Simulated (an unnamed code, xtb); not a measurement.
GFN2-xTB against PBE0-D3(BJ) for isopropylamine (SMILES CC(C)N), multiplicity 1. Each level is taken at its own relaxed geometries (xtb for GFN2-xTB; the unnamed code for the rest; where no basis is named, def2-TZVP; DFT functionals carry a dispersion term only where D3 is named).

The structure compared is the lowest at PBE0-D3(BJ) among those that both levels reach and that pass the checks made (modes over 15 cm⁻¹, clear bonding, no singlet with degenerate open orbitals and, where defined, T1 under 0.022 for singlets or 0.03 for open shells and <S²> within 0.1 of the pure value). Its geometry at PBE0-D3(BJ):

```xyz
13

C     -0.5336     1.1298     0.6050
C     -0.1113     0.0225    -0.3424
C      1.3286    -0.3914    -0.1031
N     -0.9754    -1.1334    -0.1303
H      0.0952     2.0139     0.4782
H     -0.4545     0.7878     1.6400
H     -1.5704     1.4283     0.4258
H     -0.1843     0.4124    -1.3722
H      1.6286    -1.1900    -0.7876
H      1.4479    -0.7600     0.9189
H      2.0076     0.4506    -0.2545
H     -0.7351    -1.8793    -0.7723
H     -1.9430    -0.8907    -0.3059
```
Charge 0, spin multiplicity 1.

```
quantity                                                                                                             GFN2-xTB  PBE0-D3(BJ)  GFN2-xTB − PBE0-D3(BJ)
-------------------------------------------------------------------------------------------------------------------  --------  -----------  ----------------------
CC(C)N (C1) above CC(C)N (Cs) [another conformation, C–C–N–H torsions 54/62/63/179° against 60/178/179°] (kcal/mol)      -1.1          0.3                    -1.4
mean C–C bond (Å)                                                                                                       1.527        1.517                  +0.009
mean C–H bond (Å)                                                                                                       1.090        1.095                  -0.004
mean N–C bond (Å)                                                                                                       1.457        1.459                  -0.001
mean N–H bond (Å)                                                                                                       1.014        1.013                  +0.001
highest mode (cm⁻¹)                                                                                                      3421         3602                    -180
harmonic zero-point energy (kcal/mol)                                                                                   74.43        75.89                   -1.46
```

Rows whose sign GFN2-xTB reverses: CC(C)N (C1) above CC(C)N (Cs) [another conformation, C–C–N–H torsions 54/62/63/179° against 60/178/179°].

Energy differences are electronic, without zero-point terms. The ab initio and DFT runs are restricted. Only some starts were tried; other isomers or loose complexes may lie lower. Modes are matched by rank, not by symmetry. 

PBE0-D3(BJ) is itself an approximate functional, so these are differences between two approximations. Differences are taken before rounding.
Bonds are judged by distance (1.2 times the sum of covalent radii, 1.32 for bridging hydrogen, 1.5 where pieces are held stiffly; atoms across a flat four-ring of two O, N, S or halogen bridges, and doubly bridged s-block atoms, are not joined).
